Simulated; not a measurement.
The same path of ClGaH2 + H4Si (9 atoms, charge 0, multiplicity 1) was run 3 times with different band settings. Lost on the way: Ga1–H2, Si5–H9. Made: Ga1–Si5, H2–H9.

Computed with RKS PBE0-D4/def2-SVP.

Relaxed end points:

```xyz
9
Properties=species:S:1:pos:R:3
Ga 0.003 0.361 0.168
H 0.063 1.186 1.491
H 1.109 0.098 -0.902
Cl -2.014 -0.194 -0.465
Si -0.314 -2.767 1.085
H -0.457 -3.111 -0.353
H 0.614 -3.717 1.768
H -1.616 -2.676 1.795
H 0.367 -1.413 1.191
```

```xyz
9
Properties=species:S:1:pos:R:3
Ga -0.112 -0.673 -0.249
H 0.435 0.611 1.803
H 1.150 0.140 -0.697
Cl -1.988 0.274 -0.799
Si -0.350 -2.845 0.750
H -0.807 -3.820 -0.288
H 0.942 -3.330 1.326
H -1.372 -2.795 1.840
H -0.146 0.204 2.092
```

Common settings: spring 5.0 eV/Å²; optimiser quadratic models (default); force threshold 0.05 eV/Å; iteration limit 60; end points relaxed.

| run | movable images | climbing image | start path |
| --- | --- | --- | --- |
| 1 | 5 | yes | through a guess of the saddle point |
| 2 | 8 | no | through a guess of the saddle point |
| 3 | 5 | yes | straight line |

Problem. What does each run give, and how far can it be trusted?

Solution. Run 1: converged after 11 iterations, highest image 1.519 eV above the first end. Neighbouring images differ by up to 1.2 eV, so the band resolves the path poorly. A vibrational analysis at the climbing image gives one clearly imaginary mode, 1278i cm⁻¹: a first-order saddle point.
Run 2: converged after 10 iterations, highest image 1.472 eV above the first end. No image climbed, so the highest image needn't sit at the top of the path.
Run 3: converged after 10 iterations, highest image 1.520 eV above the first end. Another band between the same ends (5 images) ends at a top of the same energy, where a vibrational analysis finds 1 clearly imaginary mode.
The orbitals stay closed-shell, which can raise the energy where a bond breaks towards radicals; this wasn't checked here.

Wall-clock times: PBE0-D4/def2-SVP relaxation (2 runs, 9 atoms), 27 to 28 s each; PBE0-D4/def2-SVP vibrational analysis, 77 s; PBE0-D4/def2-SVP path search (3 runs, 9 atoms), 98 s to 2.8 min each. They ran on 2 threads of Intel Xeon Platinum 8375C (Ice Lake). Launch command: `dft run input.yaml --threads 2 --pin off --max-ram 3072MiB --backend cpu --events-out ev --progress --plain --runs-dir out`. Each time covers all that its run computed. The hosts were shared with other jobs. The program was a development build.
